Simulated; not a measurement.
Values are calculated unless marked as measured or tabulated.
All-electron atom: Pu I in [Rn] 5f5.5 6d0.5 7s2 (fractional occupations, a model configuration). Level of theory: Dirac Kohn-Sham, BLYP, spin-unpolarised, spherical densities, point nucleus; open shells are shared between the two j in proportion to 2j + 1 (a radial shooting solver on a logarithmic mesh with Libxc functionals).

Spin-orbit splittings of the eigenvalues, e(l+1/2) - e(l-1/2), with zeta = 2 splitting/(2l+1) and mean radii in bohr:

| shell | occ. | splitting (eV) | zeta (eV) | <r> j=l-1/2 | <r> j=l+1/2 |
|---|---|---|---|---|---|
| 2p | 6 | 4266 | 2844 | 0.04412 | 0.05463 |
| 3p | 6 | 988.6 | 659.1 | 0.1336 | 0.1525 |
| 3d | 10 | 198.0 | 79.19 | 0.1313 | 0.1369 |
| 4p | 6 | 260.6 | 173.7 | 0.3069 | 0.3440 |
| 4d | 10 | 47.54 | 19.02 | 0.3398 | 0.3508 |
| 4f | 14 | 12.62 | 3.606 | 0.3380 | 0.3433 |
| 5p | 6 | 63.39 | 42.26 | 0.6637 | 0.7433 |
| 5d | 10 | 9.427 | 3.771 | 0.8273 | 0.8553 |
| 5f | 5.5 | 1.055 | 0.3013 | 1.366 | 1.424 |
| 6p | 6 | 10.10 | 6.732 | 1.583 | 1.841 |
| 6d | 0.5 | 0.4654 | 0.1862 | 3.278 | 3.584 |

Timing: the run behind this took 0.24 s of wall time on one thread (processor not recorded).
